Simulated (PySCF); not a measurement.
Spectrum to structure. The calculation used TDDFT PBE0/def2-SVPD, vertical, gas phase, core orbitals frozen in the response in PySCF 2.14.0, density-fitted response routines. Geometries: GFN2-xTB, one conformer each.

| state | E (eV) | f |
| --- | --- | --- |
| S1 | 5.37 | 0.0070 |
| S2 | 5.44 | 0.079 |
| S3 | 5.63 | 0.076 |
| S4 | 5.78 | 0.033 |
| S5 | 6.17 | 0.022 |
| S6 | 6.49 | 0.0023 |
| S7 | 6.52 | 0.071 |
| S8 | 6.60 | 0.0033 |

Orbital energies (eV): HOMO-3 -9.66, HOMO-2 -9.48, HOMO-1 -7.10, HOMO -6.11, LUMO 0.27, LUMO+1 0.47, LUMO+2 0.65.

Question: Which structure fits? All have the formula C4H12N2Si.
A. `CCN([SiH3])/N=C\C`
B. `[C@@H]1(C)[Si](CC1)(N)N`
C. `C[Si](N)(N)C1CC1`

Answer: A. Its S1, at 5.37 eV, is the lowest among the candidates; the nearest of the others has S1 at 5.92 eV. S1 is HOMO→LUMO+1 (90%). Löwdin shares by element: HOMO nitrogen 53%, carbon 20% or more, silicon 5% (atoms not listed hold the other 23%); LUMO carbon 34% or more, nitrogen 26% or more, silicon 9% (atoms not listed hold the other 31%). At the same level the other candidates give, for their lowest levels:
- `C[C@H]1CC[Si]1(N)N`: 5.92 eV (f 0.031); 6.38 eV (f 0.017); 6.54 eV (f 0.013); 6.83 eV (f 0.005); 7.00 eV (f 0.032); T1 5.75 eV; HOMO -6.64, LUMO 0.36 eV
- `C[Si](N)(N)C1CC1`: 6.35 eV (f 0.056); 6.46 eV (f 0.036); 6.97 eV (f 0.010); 7.14 eV (f 0.013); 7.32 eV (f 0.001); T1 6.10 eV; HOMO -7.01, LUMO 0.47 eV

The values belong to the conformer `[CH3:1]/[CH:2]=[N:3]\[N:4]([SiH3:5])[CH2:6][CH3:7]`: C2–N3–N4–Si5 -1°, N3–N4–C6–C7 -95°.
Triplets come from the Tamm–Dancoff approximation.

Run times: 3 timed runs behind this (TDDFT PBE0/def2-SVPD; inputs of 19 atoms) needed 63 s to 2.2 min of wall time each, on one thread of Arm Neoverse N1 or Intel Xeon at 2.7 GHz (where recorded). Some hosts were shared with other jobs, which can slow a run.
